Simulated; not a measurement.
Reactions of `[MgH][O][SiH3]`.

Program: an electronic-structure code. Geometries: PBE0-D4/def2-TZVP. ΔE: electronic, gas phase. CCSD(T)/CBS is the MP2 limit (def2-TZVPP, def2-QZVPP) plus CCSD(T) − MP2 in def2-TZVPP, frozen cores. This one scheme is used for every species. For Br, Ge, Mg outer-core shells are correlated without core-valence functions, which leaves a few kJ/mol of doubt a bond. Scalar relativity is left out up to krypton. One conformer a species, not always the lowest.

Q: Order these by ΔE at CCSD(T)/CBS, lowest first. (An estimate is asked.)
A. `[MgH][O][SiH3]` + CH₃OH → `C[O][MgH]` + `O[SiH3]`
B. `[MgH][O][SiH3]` + `C[C](=S)[GeH3]` → `[SiH3][C](=S)[GeH3]` + `C[O][MgH]`
C. `[MgH][O][SiH3]` + HBr → `[MgH][Br]` + `O[SiH3]`
D. `[MgH][O][SiH3]` + `C=C[Si](O)(O)O[SiH3]` → `[SiH3][O][Mg][O][SiH3]` + `C=C[SiH](O)O`

A: C (-49.3 kJ/mol), D (-22.0 kJ/mol), A (+39.9 kJ/mol), B (+206.3 kJ/mol).

Largest T1 diagnostic: 0.014, for `[SiH3][C](=S)[GeH3]`.

Wall times of runs on species here: PBE0-D4/def2-TZVP vibrational analysis (8 runs), 3.5 s to 2.1 min each. They ran on 2 to 4 threads of AMD EPYC 7R13 or Arm Neoverse V2 (where recorded). Some shared hosts; development build.
